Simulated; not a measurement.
Ideal-gas functions of FH₃NO₂V (`[NH]=[V]([OH])([OH])[F]`) at 298.15 K and 1 bar, from a frequency run at PBE0-D4/def2-TZVP.

Molar mass 118.97 g/mol, point group Cs (symmetry number 1), electronic degeneracy 1, moments of inertia 134.27, 135.901, 152.219 u Å². Harmonic wavenumbers (cm⁻¹, unscaled): 216, 229, 257, 272, 279, 387, 389, 463, 479, 686, 687, 731, 798, 834, 1107, 3626, 3904, 3908.

Use S(trans) = R[1.5 ln M + 2.5 ln T − 1.1517]; rotational temperatures θ = 24.2544 K / I; S(rot) = R[ln(√π/σ · √(T³/θAθBθC)) + 1.5]; for each mode x = 1.438777 ν̃/T, S = R[x/(eˣ − 1) − ln(1 − e⁻ˣ)] and H = RT x/(eˣ − 1); 1 cm⁻¹ = 0.0119627 kJ/mol; R = 8.31446 J/(mol·K).

Q: By hand: the entropy, in J/(mol·K).

A: Translation 168.5. Rotation: θ = 0.1806, 0.1785, 0.1593 K, giving 110.2. Vibration, mode by mode: 8.34, 7.89, 7.04, 6.63, 6.44, 4.23, 4.20, 3.17, 2.98, 1.35, 1.35, 1.14, 0.87, 0.76, 0.25, 0.00, 0.00, 0.00, in all 56.6. Electronic 0.0. Sum 335.3 J/(mol·K).

Q: By hand: H − E and G − E in kJ/mol, counted from the electronic energy.

A: Zero-point energy ½ × 19252 × 0.0119627 = 115.2; thermal vibration 10.7; translation, rotation and pV give 4 RT = 9.9. H − E = 135.8 kJ/mol, and G − E = 135.8 − 298.15 × 335.3/1000 = 35.8 kJ/mol.

Vibration gives 17 % of the entropy. The sum counts one conformer and one mirror image; others add a mixing term.

Wall times of runs on this molecule (8 atoms): PBE0-D4/def2-TZVP relaxation, 1.7 min; PBE0-D4/def2-TZVP vibrational analysis, 7.5 min. They ran on 2 threads (processor not recorded). The program was a development build.
